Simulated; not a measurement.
Consider the ligand exchange at a B–O bond: `BOC#N` + orthosilicic acid → `BO[Si](O)(O)O` + `N#CO`.

Program: an electronic-structure code. Geometries: PBE0-D4/def2-TZVP. ΔE: electronic, gas phase. CBS: MP2 limit from def2 TZ/QZ plus the TZ coupled-cluster correction, frozen cores. This one scheme is used for every species. DFT in def2-TZVPP. HSE06 is defined as in plane-wave codes. Each species was taken in one conformer, which may not be the lowest.

```csv
level,ΔE (kJ/mol)
BHLYP-D4,-5.7
HSE06,-4.9
```

What does CCSD(T)/CBS give? (An estimate is asked.)

The calculation gave: -2.5 kJ/mol. The listed levels differ from it by -3.2, -2.4 kJ/mol.

What do rigid-rotor, harmonic-oscillator terms from PBE0-D4/def2-TZVP frequencies (298.15 K, 1 bar) make of the CCSD(T)/CBS value? (An estimate is asked.)

The program gave: ΔZPE = -2.6 kJ/mol, ΔH = -3.1 kJ/mol, ΔS = 16 J/(mol·K), ΔG = -7.9 kJ/mol.

Largest T1 diagnostic among the species: 0.016.

Leaving LDA and LC-ωPBE aside and taking each functional with its dispersion term where it has one, the values, not all of them listed here, spread over 6.1 kJ/mol, from B97M-V to B2PLYP. The D4 term adds −3.2 kJ/mol with B3LYP and −1.9 kJ/mol with PBE0; it sums over pairs of atoms, weighted by their polarisabilities, and B3LYP, whose exchange is more repulsive, gets the larger term. At CCSD(T), def2-SVP lies −11.7 kJ/mol from the extrapolated value and def2-TZVPP −1.0 kJ/mol.

B3LYP here is the variant with VWN-RPA as its local correlation; programs differ in this.

CCSD(T)/CBS has its own doubt, a few kJ/mol and more with outer-core shells, so smaller differences from it don't rank the levels.

Wall times of runs on species here (4 to 11 atoms): LC-wPBE/def2-TZVPP single point (4 runs), 1.2 to 4.5 s each; PBE0-D4/def2-TZVP vibrational analysis (4 runs), 22 s to 4.1 min each. They ran on 2 to 4 threads of AMD EPYC 7R13 or Arm Neoverse V1 (where recorded). Some hosts were shared, so the times are rough. The program was a development build.
